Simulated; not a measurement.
All-electron atom: neutral tennessine in [Rn] 5f14 6d10 7p5 7d2 (a chosen configuration; the ground configuration is not known). Method: Dirac Kohn-Sham, AM05, spin-unpolarised, spherical densities, point nucleus; open shells fill j = l - 1/2 first; computed with a radial shooting solver on a logarithmic mesh with Libxc functionals.

Normalised radial functions P(r) = r R(r) (large component), r in bohr:

| r | 7s1/2 |
|---|---|
| 0.002013 | 0.0978 |
| 0.002817 | 0.0971 |
| 0.003973 | 0.0865 |
| 0.005604 | 0.0610 |
| 0.007905 | 0.0173 |
| 0.01115 | -0.0427 |
| 0.0156 | -0.1031 |
| 0.02201 | -0.1347 |
| 0.03105 | -0.0924 |
| 0.0438 | 0.0376 |
| 0.06178 | 0.1716 |
| 0.08645 | 0.1371 |
| 0.1219 | -0.1132 |
| 0.172 | -0.2437 |
| 0.2426 | 0.0734 |
| 0.3395 | 0.3414 |
| 0.4789 | -0.0740 |
| 0.6756 | -0.4978 |
| 0.9529 | -0.0068 |
| 1.344 | 0.7614 |
| 1.881 | 0.8530 |
| 2.653 | 0.4407 |
| 3.743 | 0.1130 |
| 5.279 | 0.0129 |
| 7.447 | 0.0005 |
| 10.42 | 0.0000 |
| 14.7 | 0.0000 |
| 20.73 | 0.0000 |

7s1/2 (empty): eigenvalue -32.893 eV, 6 radial nodes at r = 0.00880, 0.0403, 0.106, 0.229, 0.460, 0.956 bohr, <r> = 1.81 bohr, 90 % of the charge inside 2.56 bohr.

Cost: the run behind this took 0.27 s (wall time) on one thread (processor not recorded).
